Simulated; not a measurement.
Basis sets compared for cis-FeH2(CO)4 (C₄H₂FeO₄). Total charge 0; singlet. Geometry B3LYP-D4/def2-SVP. The program on 4 threads of Arm Neoverse V1 on a shared host; times are rough, and most runs start from earlier orbitals.

```xyz
11

C     0.794   -1.540   -0.288
C     1.293    1.163    0.242
C    -0.581   -0.229    1.716
C    -0.537    0.430   -1.691
Fe   -0.104    0.019    0.002
O     1.314   -2.538   -0.474
O     2.137    1.916    0.398
O    -0.975   -0.364    2.779
O    -0.904    0.703   -2.738
H    -1.038    1.195    0.218
H    -1.398   -0.756   -0.164
```

No other spin state of charge 0 was run.

Binding counts from free atoms (C triplet, Fe quintet, O triplet, H doublet) in the same basis, without a counterpoise term.

```csv
level,functions,energy (Eh),HOMO (eV),LUMO (eV),binding per atom (eV),wall time
PBE-D4/def2-SVP,153,-1717.1376,-6.59,-1.81,5.57,1.9 s
PBE0-D4/def2-SVP,153,-1717.0496,-8.15,-0.69,5.07,2.9 s
```

Question: Estimate the rows for PBE-D4/def2-TZVP (with forces), PBE0-D4/def2-TZVP.

Answer: 
| level | functions | energy (Eh) | HOMO (eV) | LUMO (eV) | binding per atom (eV) | wall time |
| --- | --- | --- | --- | --- | --- | --- |
| PBE-D4/def2-TZVP (with forces) | 305 | -1717.8470 | -6.86 | -2.02 | 5.46 | 5.5 s |
| PBE0-D4/def2-TZVP | 305 | -1717.7566 | -8.31 | -0.80 | 5.01 | 8 s |
